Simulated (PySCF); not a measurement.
# The third ionisation energy along the 6p block

Calculated with PySCF 2.14 from differences of total energies of unrestricted determinants, without spin-orbit coupling. Values in eV. The last column holds reference values (NIST; (s) semi-empirical, (t) theoretical, else measured). Unmarked ones compare directly (S terms, centres of terms, or small fine structure); those marked * lie between the lowest fine-structure levels and include a spin-orbit shift.

| element | configurations | LDA | PBE0 | MP2 (valence) | SCS-MP2 (valence) | CCSD (valence) | CCSD(T) (valence) | reference |
| --- | --- | --- | --- | --- | --- | --- | --- | --- |
| Tl (aug-cc-pVTZ-PP with one added diffuse shell each of d, f type with ECP60MDF, ECP) | [Xe] 4f14 5d10 6s1 → [Xe] 4f14 5d10 | 30.769 | 29.954 | n/a | n/a | n/a | n/a | 29.852 |
| Pb (aug-cc-pVTZ-PP with one added diffuse shell each of d, f type with ECP60MDF, ECP) | [Xe] 4f14 5d10 6s2 → [Xe] 4f14 5d10 6s1 | 32.614 | 31.754 | 30.324 | 30.434 | 30.509 | 30.509 | 31.937 |
| Bi (aug-cc-pVTZ-PP with one added diffuse shell each of d, f type with ECP60MDF, ECP) | [Xe] 4f14 5d10 6s2 6p1 → [Xe] 4f14 5d10 6s2 | 23.883 | 23.660 | 23.237 | 23.227 | 23.292 | 23.302 | 25.571 * |
| Po (aug-cc-pVTZ-PP with one added diffuse shell each of d, f type with ECP60MDF, ECP) | [Xe] 4f14 5d10 6s2 6p2 → [Xe] 4f14 5d10 6s2 6p1 | 26.366 | 26.185 | 25.877 | 25.822 | 25.915 | 25.928 | 27.3 ± 0.7 (s) * |
| At (aug-cc-pVTZ-PP with one added diffuse shell each of d, f type with ECP60MDF, ECP) | [Xe] 4f14 5d10 6s2 6p3 → [Xe] 4f14 5d10 6s2 6p2 | 28.852 | 28.743 | 28.591 | 28.483 | 28.600 | 28.616 | 26.58 ± 0.05 (s) * |
| Rn (aug-cc-pVTZ-PP with one added diffuse shell each of d, f type with ECP60MDF, ECP) | [Xe] 4f14 5d10 6s2 6p4 → [Xe] 4f14 5d10 6s2 6p3 | 29.034 | 28.671 | 28.139 | 28.201 | 28.265 | 28.284 | 29.4 ± 1 (s) * |

For Po, At, Rn a determinant mixes LS terms or the coupling is close to jj, so these rows are model values.

"Valence" correlates the outer s and p shells and, in groups 3 to 12 and the f block, the outer d or f shell, open or full, or the next shell where the ion has no valence electron left; the wider scheme adds the next inner shell.
